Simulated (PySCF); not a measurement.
Relativistic effects on the NMR shieldings of SMILES [H][Pt]([C]#N)(<-[P](F)(F)F)<-[P](F)(F)F, CHF6NP2Pt

Bonds: Pt1-P3 2.227 Å, Pt1-C7 2.045 Å, Pt1-P9 2.224 Å, P3-F4 1.568 Å, P3-F5 1.566 Å, P3-F6 1.565 Å, C7-N8 1.163 Å, P9-F10 1.566 Å, P9-F11 1.568 Å, P9-F12 1.566 Å. Pt1 carries H2.

Level of theory for the GIAO shieldings: PBE0/pcSseg-1 (x2c-TZVPall-2c with s functions decontracted on Pt, pcSseg-1 with s functions decontracted on P), no solvent, Gaussian nuclear model, PBE0-D3(BJ)/def2-SVP geometry (PySCF integrals, density fitting).

Equivalent atoms are averaged.

Isotropic shieldings, spin-free X2C:
```tsv
atoms	σ (ppm)
Pt1	4239
P3/P9	174.4
F4/F5/F6/F10/F11/F12	195.0
N8	-109.8
C7	57.4
H2	34.90
```

Question: What does spin–orbit coupling add to each value?

Answer: 
| atoms | place against the nearest atom past Zn | spin change | σ, full (ppm) |
| --- | --- | --- | --- |
| Pt1 | itself | +4390 | 8629 |
| P3/P9 | bonded | +44.8 | 219.2 |
| F4/F5/F6/F10/F11/F12 | 2 bonds away | +2.7 | 197.6 |
| N8 | 2 bonds away | -1.7 | -111.5 |
| C7 | bonded | +1.8 | 59.2 |
| H2 | bonded | +3.24 | 38.14 |

Spin change: spin–orbit X2C less spin-free X2C; at a heavy nucleus it also holds the spin-dependent field terms, which shield all compounds of the element alike (a few ppm at F already). Among H and C the largest spin change is at H2 (bonded): shielded by 3.24 ppm, so its chemical shift falls against a spin-free estimate.

Question: How much does spin–orbit coupling lower the total energy, and what happens to the HOMO–LUMO gap?

Answer: With screened-nuclear spin–orbit coupling the energy falls by 468.2 eV, nearly all of it in the cores of the heavy atoms; the gap goes from 5.65 to 5.50 eV.

Time and hardware: of two timed runs behind this (inputs of 12 atoms), the shorter took 4.4 min of wall time and the longer 20 min, on one thread of Arm Neoverse V2. The hosts were shared with other jobs, which can slow a run.
